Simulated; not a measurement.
Results of a calculation; reference values are marked as such.
All-electron atom: neutral rhodium in [Kr] 4d(up 4, down 4) 5s(up 0.75, down 0.25) (fractional occupations, a model configuration).

Level of theory: scalar-relativistic Kohn-Sham, PBE, spin-polarised, spherical densities, point nucleus (a radial shooting solver on a logarithmic mesh with Libxc functionals).

Energy parts (eV):
total: -130182.470
kinetic: 134825.415
electron-nucleus: -314233.705
Hartree: 52994.560
exchange-correlation: -3768.740

Orbitals (lengths in bohr, moments of r in powers of bohr; r(max) is where P^2 peaks; r(90%) holds 90 % of the orbital's charge):
orbital,occ.,eigenvalue (eV),r(max),<r^2>,<r^4>,r(90%)
1s up,1,-23038.91,0.02117,0.001438,5.366e-06,0.0585
1s down,1,-23038.90,0.02117,0.001438,5.366e-06,0.0585
2s down,1,-3340.058,0.1198,0.02374,0.0009692,0.219
2s up,1,-3340.056,0.1198,0.02374,0.0009692,0.219
2p up,3,-2993.303,0.09576,0.01869,0.0006944,0.201
2p down,3,-2993.302,0.09576,0.01869,0.0006944,0.201
3s up,1,-596.8447,0.3515,0.1746,0.04692,0.576
3s down,1,-596.8388,0.3515,0.1746,0.04692,0.576
3p up,3,-482.8472,0.3447,0.1772,0.05075,0.588
3p down,3,-482.8414,0.3447,0.1772,0.05075,0.588
3d up,5,-300.5959,0.2914,0.1640,0.05095,0.588
3d down,5,-300.5927,0.2914,0.1640,0.05095,0.588
4s down,1,-82.4854,0.8815,1.089,1.795,1.43
4s up,1,-82.4841,0.8814,1.090,1.798,1.43
4p up,3,-50.4144,0.9444,1.345,2.891,1.60
4p down,3,-50.4068,0.9444,1.342,2.877,1.60
4d up,4,-5.9879,1.148,3.210,24.40,2.63
4d down,4,-5.8716,1.146,3.142,23.23,2.60
5s up,0.75,-4.4719,2.652,12.61,275.6,5.02
5s down,0.25,-4.1055,2.646,12.78,286.1,5.07

The highest occupied level is 5s down at -4.105 eV. The density falls to 0.001 e/bohr^3 at r = 4.41 bohr.

Timing: the calculation behind this needed 0.3 s of wall time on one thread (processor not recorded).
